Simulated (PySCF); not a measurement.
## Rn⁺ (radon, charge +1) across methods

[Xe] 4f14 5d10 6s2 6p5, 2P determinant. Calculation: PySCF 2.14, in aug-cc-pwCVDZ-PP with ECP60MDF (6s5p4d1f, 48 functions); scalar relativity through the core potential.

```csv
method,E (hartree),mean ε 6s β (eV),mean ε 6p α (eV),mean ε 6p β (eV),Σ⟨r²⟩ (bohr²),⟨S²⟩
PBE,-288.2781,-30.300,-16.336,-15.581,58.80,0.751
LDA,-287.9235,-30.701,-16.489,-15.785,58.82,0.750
UHF,-287.13926,-36.457,-20.667,-19.525,59.20,0.754
BP86,-288.4244,-30.464,-16.453,-15.728,58.76,0.751
PBE0,-288.2714,-32.159,-17.659,-16.826,58.70,0.751
TPSS,-288.1705,-30.372,-16.424,-15.665,58.79,0.751
HSE06,-288.2661,-31.710,-17.217,-16.405,58.80,0.751
LC-wPBE,-288.3140,-35.422,-20.381,-19.561,58.48,0.752
```

(1) Estimate the same row for r2SCAN.

Energies and moments cover only the electrons outside the core potential. Spin-orbit coupling, absent here, splits the open shell strongly.

Answers

(1) E (hartree) = -288.3826; mean ε 6s β (eV) = -30.771; mean ε 6p α (eV) = -16.776; mean ε 6p β (eV) = -15.897; Σ⟨r²⟩ (bohr²) = 58.70; ⟨S²⟩ = 0.752.
